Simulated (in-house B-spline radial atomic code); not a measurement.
Radial electron density of Sg, [Rn] 5f14 6d4 7s2. Method: scalar-relativistic (X2C) r2SCAN0, spin-polarised, spherical fractional occupations, Fermi nucleus of rms radius 5.96664 fm. Calculated with an all-electron radial atomic-structure program (B-spline basis).

Caution: exact exchange at fractional occupations of open shells leaves self-interaction of up to several eV.

One-electron X2C: radii and densities carry no picture-change correction, so inner-shell <1/r> comes out high (for 1s by about 2 % at Z = 33, 5 % at 54, 10 % at 75, 30 % at 118) and <r> low.

Columns: r (bohr), 4πr²n(r) (electrons per bohr), bar.

```
0.000189    16.62 ###
0.000238    21.52 ####
0.000301    27.61 ######
0.000381    35.05 #######
0.000481    43.95 #########
0.000608    54.65 ###########
0.000768    67.25 ##############
0.000971    81.92 ################
 0.00123    98.63 ####################
 0.00155    116.5 #######################
 0.00196    135.3 ###########################
 0.00248    153.4 ###############################
 0.00313    168.8 ##################################
 0.00395    179.3 ####################################
   0.005    182.5 #####################################
 0.00631      177 ####################################
 0.00798    163.9 #################################
  0.0101      148 ##############################
  0.0127    138.4 ############################
  0.0161    144.1 #############################
  0.0203    168.3 ##################################
  0.0257    201.1 ########################################
  0.0325    218.9 ############################################
   0.041    205.9 #########################################
  0.0519    177.1 ####################################
  0.0655    173.1 ###################################
  0.0828    202.7 #########################################
   0.105    212.4 ###########################################
   0.132      172 ###################################
   0.167    141.3 ############################
   0.211    159.7 ################################
   0.267    152.6 ###############################
   0.337    96.08 ###################
   0.426     63.1 #############
   0.538    63.73 #############
    0.68    54.27 ###########
    0.86    35.82 #######
    1.09    22.36 ####
    1.37    13.42 ###
    1.74    7.002 #
    2.19    3.764 #
    2.77    2.149 
     3.5    1.117 
    4.42     0.44 
    5.59    0.116 
    7.06  0.01916 
    8.93 0.001762 
    11.3 8.287e-05
```

On this grid the curve has 5 maxima, near 0.005, 0.0325, 0.105, 0.211, 0.538 bohr.

The 7s up radial function P(r) = rR(r), positive near the nucleus:

```csv
r (bohr),P
0.000189,0.02576
0.000301,0.03314
0.000481,0.04165
0.000768,0.05115
0.00123,0.06108
0.00196,0.06958
0.00313,0.07329
0.005,0.06605
0.00798,0.03984
0.0127,-0.00948
0.0203,-0.06788
0.0325,-0.08071
0.0519,0.01165
0.0828,0.1165
0.132,-0.01187
0.211,-0.1525
0.337,0.147
0.538,0.07545
0.86,-0.3383
1.37,0.0779
2.19,0.6422
3.5,0.5256
5.59,0.1574
8.93,0.01423
```

Run time: a run of the calculation behind this took 0.44 s of wall time on one thread (processor not recorded).
